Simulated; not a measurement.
The rhodium ion Rh3+, 42 electrons, occupied as [Ar] 3d10 4s1.5 4p6 4d6 5d0.5 (fractional occupations, a model configuration).

All-electron calculation, non-relativistic Kohn-Sham, PBE, spin-unpolarised, spherical densities, point nucleus; relativity is left out, which matters for an element this heavy. Program: a radial shooting solver on a logarithmic mesh with Libxc functionals.

Energy parts (hartree):
total: -4683.55676
kinetic: 4681.57645
electron-nucleus: -11087.51628
Hartree: 1856.58496
exchange-correlation: -134.20189

Orbitals (lengths in bohr, moments of r in powers of bohr; <r^-3> diverges for s and p1/2):
orbital  occ.  eigenvalue (hartree)  <r^-3>
1s          2             -823.7811       -
2s          2             -118.5256       -
2p          6             -109.9998    2885
3s          2             -22.39601       -
3p          6             -19.01966   495.3
3d         10             -12.79930   75.85
4s        1.5              -4.33897       -
4p          6              -3.29621   81.54
4d          6              -1.62739   8.265
5d        0.5              -0.55659   1.060

The highest occupied level is 5d at -15.146 eV. The density falls to 0.001 e/bohr^3 at r = 3.81 bohr. Virial ratio -V/T = 2.00042. Summed over all electrons, <r^2> = 33.38 bohr^2, which gives a Langevin (diamagnetic) susceptibility term of -26.4 x 10^-6 cm^3/mol. The electron density at the nucleus is 6.374e+04 e/bohr^3.

Time and hardware: the run behind this needed 0.1 s of wall time on one thread (processor not recorded).
